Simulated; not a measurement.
All-electron atom: the gold ion Au+ in [Kr] 4d10 4f14 5s2 5p5.5 5d10 5f0.5 (fractional occupations, a model configuration).

Calculated with a radial shooting solver on a logarithmic mesh with Libxc functionals: Dirac Kohn-Sham, PBE, spin-unpolarised, spherical densities, point nucleus; open shells fill j = l - 1/2 first.

Energy parts (Ry):
| part | energy |
|---|---|
| total | -38093.1110 |
| kinetic | 43781.4919 |
| electron-nucleus | -95889.0202 |
| Hartree | 14744.4757 |
| exchange-correlation | -730.0584 |

Orbitals (lengths in bohr, moments of r in powers of bohr):
orbital  occ.  eigenvalue (Ry)      <r>
1s1/2       2        -5929.258  0.01686
2s1/2       2        -1046.170  0.07044
2p1/2       2        -1003.095  0.05798
2p3/2       4        -868.1549  0.06653
3s1/2       2        -247.7174   0.1833
3p1/2       2        -228.3866   0.1736
3p3/2       4        -198.6089   0.1893
3d3/2       4        -166.5864   0.1648
3d5/2       6        -160.1880   0.1696
4s1/2       2        -54.60950   0.4069
4p1/2       2        -46.36985   0.4094
4p3/2       4        -39.22913   0.4434
4d3/2       4        -25.76754   0.4519
4d5/2       6        -24.43785   0.4630
5s1/2       2         -8.99592   0.9265
4f5/2       6         -7.17693   0.4949
4f7/2       8         -6.89660   0.5019
5p1/2       2         -6.32241    1.001
5p3/2     3.5         -5.10284    1.099
5d3/2       4         -1.55584    1.488
5d5/2       6         -1.43328    1.547
6s1/2       0         -1.21534    2.526
6p1/2       0         -0.74565    3.143
6p3/2       0         -0.65229    3.481
5f5/2     0.5         -0.14927    10.43
5f7/2       0         -0.14927    10.43

The highest occupied level is 5f5/2 at -2.031 eV. The configuration is held as typed, so some empty levels lie below it. Summed over all electrons, <r^2> = 105.3 bohr^2, which gives a Langevin (diamagnetic) susceptibility term of -83.4 x 10^-6 cm^3/mol. The density falls to 0.001 e/bohr^3 at r = 3.65 bohr.

Timing: the calculation behind this needed 0.17 s (wall time) on one thread (processor not recorded).
